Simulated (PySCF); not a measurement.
**Electron correlation in Ti¹⁷⁺ (titanium, charge +17)**

[He] 2s2 2p1, 2P determinant. Calculation: PySCF 2.14, in an even-tempered Gaussian basis (17 s from 2.7 bohr⁻², ratio 2.5; 10 p from 3.5 bohr⁻², ratio 2.5; 5 d from 16 bohr⁻², ratio 2.7; 5 f from 24 bohr⁻², ratio 2.7); scalar relativity by spin-free X2C-1e. Frozen: nothing; 5 electrons correlated; the 14 highest virtual orbitals of each spin left out.

```tsv
level	correlation energy (mhartree)
CCSD	-252.31
(T)	-1.24
CCSD(T)	-253.55
```

Diagnostics: T1 = 0.00098, D1 = 0.0023, largest double amplitude 0.114.

Cost of the coupled-cluster step: 40 s of wall time on 1 thread of Neoverse-N1 (shared host), for 5 correlated electrons.
